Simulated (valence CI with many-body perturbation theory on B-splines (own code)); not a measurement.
# Which ion has this spectrum?

A relativistic CI+MBPT calculation for an atom or ion with 7 electrons gives these levels (Ry):

```
  J  Parity       E     g
3/2     odd     0.0  1.26
3/2     odd   702.2  1.40
5/2     odd   703.2  1.11
1/2     odd   711.2  0.53
5/2    even   748.1  1.38
1/2    even   762.3  1.89
3/2    even   762.5  1.13
1/2    even  1338.1  1.95
1/2     odd  1352.0  0.61
3/2     odd  1417.9  1.25
3/2    even  1456.0  1.56
5/2    even  1458.7  1.23
3/2    even  1469.2  0.93
1/2    even  1469.4  1.29
```

The energies are calculated, and their last digits are not significant.

(1) Which is it?
A. Ds103+
B. Mt102+
C. Sg99+
D. Cn105+

Results:

(1) B. Mt102+, ground level (2s^2 2p1/2^2 2p3/2) J=3/2.

Time and hardware: the run behind this needed 2.8 min of wall time on one thread of Arm Neoverse V1. The host was shared with other jobs, which can slow a run.
